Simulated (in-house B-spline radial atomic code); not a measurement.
# Response and correlation of Cn LIII (Cn52+)

Closed shell [Kr] 4d10 4f14. Computed with an all-electron radial atomic-structure program (B-spline basis): Dirac-Hartree-Fock, relativistic RPA (time-dependent Dirac-Hartree-Fock) for the response and second-order many-body perturbation theory for correlation, no-pair Dirac-Coulomb Hamiltonian, finite nucleus.

The configuration is carried over from the isoelectronic series.

```json
{"multipole (bohr³, bohr⁵, bohr⁷)": "dipole", "uncoupled": "0.0082799", "coupled RPA": "0.0078737"}
{"multipole (bohr³, bohr⁵, bohr⁷)": "quadrupole", "uncoupled": "0.00085126", "coupled RPA": "0.00087692"}
{"multipole (bohr³, bohr⁵, bohr⁷)": "octupole", "uncoupled": "0.00012317", "coupled RPA": "?"}
```

Task: What is the coupled octupole polarisability?

Result: 0.00013104 atomic units, +6 % against the uncoupled value.

Task: Which subshells carry the dipole polarisability?

Result: 4f7/2 41.4 %, 4f5/2 29.5 %, 4d5/2 11.7 %.

Task: What does the dipole shielding factor come to?

Result: The dipole shielding factor is 0.537, against the exact N/Z = 60/112 = 0.536 of the non-relativistic theorem.

Dipole polarisability at imaginary frequency:

```csv
u (Eh),α(iu) (bohr³)
0,0.007874
7.72,0.007736
19.3,0.007101
38.6,0.005575
57.9,0.004194
77.2,0.00317
116,0.001925
154,0.001285
193,0.000908
270,0.0005254
386,0.0002846
579,0.0001378
772,8.113e-05
1160,3.773e-05
1930,1.422e-05
3860,3.676e-06
```

Task: What dispersion coefficients follow for two such ions (the dispersion part alone)?

Result: C6 = (3/π)∫α(iu)²du = 0.00293 hartree·bohr⁶ and C8 = 0.001567 hartree·bohr⁸.

Lowest J = 1 odd-parity excitations:

```
energy (eV)  oscillator strength  leading channel  weight
     1014.5                0.141     4f5/2 → d3/2   0.896
     1027.9                0.644     4f7/2 → d5/2   0.896
     1062.3               0.0303     4f5/2 → d5/2   0.991
     1180.3                0.498     4d3/2 → p1/2   0.995
     1334.5                  0.7     4d5/2 → p3/2   0.987
     1436.7              0.00275     4f7/2 → g7/2   0.901
       1446               0.0269     4p3/2 → s1/2   0.849
     1456.6                 1.71     4f7/2 → g9/2   0.634
```

Second-order correlation energy by the highest angular momentum of the excited pair (hartree): s -0.06003, p -0.3508, d -0.717, f -1.169, g -1.169, h -0.4357, i -0.2056, k -0.1035.

Task: What is the second-order correlation energy at the partial-wave limit?

Result: The listed waves sum to -4.2112 hartree; extrapolating the increments as (l + 1/2)⁻⁴ gives -4.4227 hartree, -2.01 eV per electron.

Cost: the calculation behind this needed 9 s of wall time on one thread (processor not recorded).
